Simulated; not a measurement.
The numbers below are computed, except where a source is named.
He, configuration [He] (the NIST ground configuration). Level of theory: Dirac Kohn-Sham, PBE, spin-unpolarised, spherical densities, point nucleus (a radial shooting solver on a logarithmic mesh with Libxc functionals).

X-ray form factor f0, the Fourier transform of the density (f0(0) = 2):

sin(theta)/lambda (1/angstrom)  f0 (electrons)
0.05                                     1.955
0.1                                      1.829
0.15                                     1.649
0.2                                      1.443
0.25                                     1.237
0.3                                      1.046
0.4                                      0.731
0.5                                      0.507
0.6                                      0.354
0.8                                      0.180
1                                        0.098
1.25                                     0.050
1.5                                      0.027
2                                        0.010

Timing: the calculation behind this needed 0.02 s (wall time) on one thread of Intel Xeon Platinum 8488C. The host was shared with other jobs.
